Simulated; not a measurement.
`[F][GeH2][O]C(F)(F)F` + `C[SeH]` → `C[Se][GeH2][F]` + `OC(F)(F)F`  (ligand exchange at a Ge–O bond)

Gas-phase electronic energies from the program, PBE0-D4/def2-TZVP geometries. CCSD(T)/CBS adds triple-zeta CCSD(T) − MP2 to the extrapolated MP2 energy (def2 sets, frozen cores). DFT in def2-TZVPP. B3LYP here is the variant with VWN-RPA as its local correlation; programs differ in this. For Ge, Se outer-core shells are correlated without core-valence functions, which leaves a few kJ/mol of doubt a bond. Scalar relativity is left out up to krypton. One conformer a species, not always the lowest.

```json
{"level": "PBE-D4", "ΔE (kJ/mol)": "-34.3", "difference from CCSD(T)/CBS": "-8.9"}
{"level": "r2SCAN-D4", "ΔE (kJ/mol)": "-26.4", "difference from CCSD(T)/CBS": "-1.0"}
{"level": "PBE0-D4", "ΔE (kJ/mol)": "-33.1", "difference from CCSD(T)/CBS": "-7.7"}
{"level": "B3LYP-D4", "ΔE (kJ/mol)": "-24.0", "difference from CCSD(T)/CBS": "1.4"}
{"level": "ωB97X-V", "ΔE (kJ/mol)": "-18.7", "difference from CCSD(T)/CBS": "6.7"}
{"level": "PBE", "ΔE (kJ/mol)": "-33.6", "difference from CCSD(T)/CBS": "-8.2"}
{"level": "r2SCAN", "ΔE (kJ/mol)": "-26.4", "difference from CCSD(T)/CBS": "-1.0"}
{"level": "PBE0", "ΔE (kJ/mol)": "-32.5", "difference from CCSD(T)/CBS": "-7.1"}
{"level": "B3LYP", "ΔE (kJ/mol)": "-22.7", "difference from CCSD(T)/CBS": "2.7"}
{"level": "HF/def2-TZVPP", "ΔE (kJ/mol)": "-11.3", "difference from CCSD(T)/CBS": "14.1"}
{"level": "CCSD/def2-TZVPP", "ΔE (kJ/mol)": "-17.7", "difference from CCSD(T)/CBS": "7.7"}
{"level": "CCSD(T)/def2-TZVPP", "ΔE (kJ/mol)": "-19.3", "difference from CCSD(T)/CBS": "6.1"}
{"level": "SCS-MP2/def2-QZVPP", "ΔE (kJ/mol)": "-19.7", "difference from CCSD(T)/CBS": "5.7"}
{"level": "HF/CBS(def2)", "ΔE (kJ/mol)": "-8.9", "difference from CCSD(T)/CBS": "16.5"}
{"level": "MP2/CBS(def2)", "ΔE (kJ/mol)": "-29.5", "difference from CCSD(T)/CBS": "-4.1"}
{"level": "CCSD/CBS(def2)", "ΔE (kJ/mol)": "-23.9", "difference from CCSD(T)/CBS": "1.5"}
{"level": "CCSD(T)/CBS", "ΔE (kJ/mol)": "-25.4", "difference from CCSD(T)/CBS": "0"}
```

Largest T1 diagnostic among the species: 0.012.

In def2-TZVPP, CCSD(T) changes the Hartree–Fock value by −8.0 kJ/mol (the triples alone add −1.5 kJ/mol) and MP2 changes it by −12.1 kJ/mol.

CCSD(T)/CBS has its own doubt, a few kJ/mol and more with outer-core shells, so smaller differences from it don't rank the levels.

Wall times of runs on species here (6 to 9 atoms): PBE-D4/def2-TZVPP single point (4 runs), 1.4 to 6 s each on 2 to 4 threads; B3LYP-D4/def2-TZVPP single point (4 runs), 2 to 14 s each on 2 to 4 threads; r2SCAN-D4/def2-TZVPP single point (4 runs), 2.7 to 11 s each on 2 to 4 threads; MP2/def2-QZVPP single point (4 runs), 9.5 to 25 s each on 2 to 4 threads, plus one NVIDIA H100 GPU for one of the runs; PBE0-D4/def2-TZVP relaxation (4 runs), 9.5 to 49 s each on 2 to 4 threads, plus one NVIDIA H100 GPU for one of the runs; PBE0-D4/def2-TZVP vibrational analysis (3 runs), 43 to 93 s each on 2 to 4 threads. They ran on AMD EPYC 7R13 or Intel Xeon Platinum 8581C (where recorded). Some hosts and some GPUs were shared with other jobs. The program was a development build.
